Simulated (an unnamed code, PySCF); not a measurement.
Energy difference R1 + R2 → P1 + P2, each structure at its B3LYP-D3(BJ)/def2-TZVP stationary point, reached from a drawn start (curvature not checked).
P1: C2H7GaO (SMILES [CH3][Ga]([CH3])[OH]), charge 0, multiplicity 1.
P2: CH4 (SMILES C), charge 0, multiplicity 1.
R1: C3H9Ga (SMILES [CH3][Ga]([CH3])[CH3]), charge 0, multiplicity 1.
R2: H2O (SMILES O), charge 0, multiplicity 1.

| level | reaction energy (kcal/mol) | minus CCSD(T)/CBS(cc-pVTZ, cc-pVQZ) |
|---|---|---|
| HF/cc-pVQZ | -25.06 | -0.49 |
| revPBE-D3(BJ)/def2-TZVPP | -21.71 | 2.87 |
| r2SCAN/def2-TZVPP | -23.86 | 0.72 |
| r2SCAN-D3(BJ)/def2-TZVPP | -23.66 | 0.92 |
| B97M-V/def2-TZVPP | -24.43 | 0.15 |
| B3LYP-D3(BJ)/def2-TZVPP | -23.29 | 1.28 |
| PBE0/def2-TZVPP | -21.71 | 2.87 |
| BHLYP-D3(BJ)/def2-TZVPP | -23.26 | 1.32 |
| wB97M-V/def2-TZVPP | -22.22 | 2.36 |
| MP2/cc-pVDZ | -26.89 | -2.31 |
| MP2/cc-pVTZ | -26.10 | -1.52 |
| CCSD(T)/cc-pVDZ | -26.19 | -1.61 |
| CCSD(T)/cc-pVTZ | -25.21 | -0.63 |
| CCSD(T)/CBS(cc-pVTZ, cc-pVQZ) | -24.58 | 0.00 |

 The comparison column counts from a level with limits of its own.

P less R. No zero-point or thermal terms; no spin–orbit coupling. One arrangement of each flexible species, with no search for the lowest.

Correlated levels freeze the cores. In cc and def2 sets filled d and f shells under p-block atoms count as core. CBS(a, b) extrapolates the correlation energy as X⁻³ and adds the Hartree–Fock energy of set b.

Codes used: unnamed code; PySCF for the D3/D4 terms. Each number belongs to the level named beside it.
